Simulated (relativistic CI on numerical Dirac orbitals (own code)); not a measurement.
## Lr⁷⁵⁺: computed level list

Method of calculation: Dirac-Coulomb-Breit CI, KLI orbitals optimised for each configuration, model QED, unscaled Slater integrals (own radial code, finite nucleus).

Configurations in the expansion (outside the closed core [Ne]): 3s2.3p6.3d10, 3s2.3p6.3d9.4s, 3s2.3p6.3d9.4p, 3s2.3p6.3d9.4d, 3s2.3p5.3d10.4s, 3s2.3p6.3d9.4f, 3s2.3p6.3d8.4s2, 3s2.3p5.3d10.4p, 3s2.3p6.3d8.4s.4p, 3s2.3p5.3d10.4d, 3s2.3p6.3d8.4s.4d, 3s2.3p6.3d9.5s, 3s2.3p6.3d8.4p2, 3s2.3p5.3d9.4s2, 3s2.3p5.3d10.4f, 3s.3p6.3d10.4s. Levels of other configurations are missing.

```csv
No.,Configuration,Term,J,E (10³ cm⁻¹),%,Landé g
1,3s2.3p6.3d10,1S,0,0.0,100,
2,3s2.3p6.3d9.4s,3D,3,27499.6,100,1.311
3,3s2.3p6.3d9.4s,1D,2,27526.6,59,1.043
4,3s2.3p6.3d9.4p,3P°,2,28939.3,49,1.269
5,3s2.3p6.3d9.4p,3F°,3,28949.9,45,1.087
6,3s2.3p6.3d9.4s,3D,1,30095.1,100,0.471
7,3s2.3p6.3d9.4s,3D,2,30109.4,59,1.075
8,3s2.3p6.3d9.4p,3F°,2,31527.3,75,0.741
9,3s2.3p6.3d9.4p,3D°,1,31579.7,50,0.810
10,3s2.3p6.3d9.4p,3F°,4,33860.3,100,1.231
11,3s2.3p6.3d9.4p,1D°,2,33876.1,47,1.189
12,3s2.3p6.3d9.4p,1P°,1,33889.8,59,1.081
13,3s2.3p6.3d9.4p,3D°,3,33928.4,71,1.219
14,3s2.3p5.3d10.4s,3P°,2,35015.7,98,1.472
15,3s2.3p5.3d10.4s,1P°,1,35065.1,65,1.136
16,3s2.3p6.3d9.4d,3P,1,35750.1,44,1.516
17,3s2.3p6.3d9.4d,3G,4,35846.7,51,1.028
18,3s2.3p6.3d9.4d,3D,2,35850.7,48,1.158
19,3s2.3p6.3d9.4d,3F,3,35901.1,50,1.065
20,3s2.3p6.3d9.4p,3P°,0,36420.8,100,
21,3s2.3p6.3d9.4p,3F°,3,36473.4,53,1.048
22,3s2.3p6.3d9.4p,3P°,1,36474.7,52,1.033
23,3s2.3p5.3d10.4p,3D,2,36480.9,48,1.140
24,3s2.3p5.3d10.4p,3P,1,36495.0,45,1.461
25,3s2.3p6.3d9.4p,3D°,2,36512.4,53,1.048
26,3s2.3p6.3d9.4d,1P,1,36766.5,56,1.172
27,3s2.3p6.3d9.4d,3G,5,36784.5,100,1.182
28,3s2.3p6.3d9.4d,3D,3,36840.9,61,1.180
29,3s2.3p6.3d9.4d,1D,2,36858.9,48,1.175
30,3s2.3p6.3d9.4d,3F,4,36864.6,80,1.184
31,3s2.3p6.3d9.4d,3P,0,37207.8,66,
32,3s2.3p6.3d9.4d,3G,3,38431.9,82,0.779
33,3s2.3p6.3d9.4d,3D,1,38433.9,55,0.791
34,3s2.3p6.3d9.4d,3F,2,38513.5,66,0.781
35,3s2.3p6.3d9.4f,3P°,0,38714.6,100,
36,3s2.3p6.3d9.4f,3P°,1,38764.8,65,1.138
37,3s2.3p6.3d9.4f,3H°,5,38798.7,52,1.009
38,3s2.3p6.3d9.4f,3D°,2,38828.2,54,1.045
39,3s2.3p6.3d9.4f,3F°,3,38866.1,54,1.034
40,3s2.3p6.3d9.4f,3G°,4,38875.0,51,1.013
41,3s2.3p6.3d9.4d,1S,0,38899.6,65,
42,3s2.3p6.3d9.4f,3H°,6,39083.1,100,1.151
43,3s2.3p6.3d9.4f,1D°,2,39105.8,54,1.105
44,3s2.3p6.3d9.4f,3F°,4,39165.9,65,1.144
45,3s2.3p6.3d9.4f,3G°,5,39185.6,83,1.151
```

Energies count from the lowest computed level; ° marks odd parity.

The mean weight of the leading LS term, summed over parents, in these 45 levels is 66 %, and that of the leading jj configuration (from the same eigenvectors) 99 %, so jj coupling describes them better and the LS labels are nominal.

At this charge energies of transitions that change n are usually good to better than 1 %, and those within a shell (Δn = 0) to a few per cent.

LS names give the leading component of a level, which can be under half, so a name can repeat, a term be missing and a line seem to break the LS rules.

Time and hardware: the run behind this took 1.1 s (wall time) on one thread (processor not recorded).
